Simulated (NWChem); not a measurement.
```json
[
 {"": "A", "SMILES": "[BeH][SH]", "formula": "BeH2S", "geometry optimised at": "PBE0/def2-SVP"},
 {"": "B", "SMILES": "[F][Hf]([F])([F])[F]", "formula": "HfF4", "geometry optimised at": "PBE0/def2-SVP"},
 {"": "C", "SMILES": "SS", "formula": "H2S2", "geometry optimised at": "PBE0/def2-SVP"},
 {"": "D", "SMILES": "[HfH]([F])([F])[F]", "formula": "HfHF3", "geometry optimised at": "PBE0/def2-SVP"}
]
```

Q: Rank by lowest singlet excitation energy, lowest first, as NWChem gives it at PBE/def2-SVPD, TDA; def2 core potentials past Kr.

A: C (4.44 eV), A (4.89 eV), D (5.80 eV), B (8.48 eV)
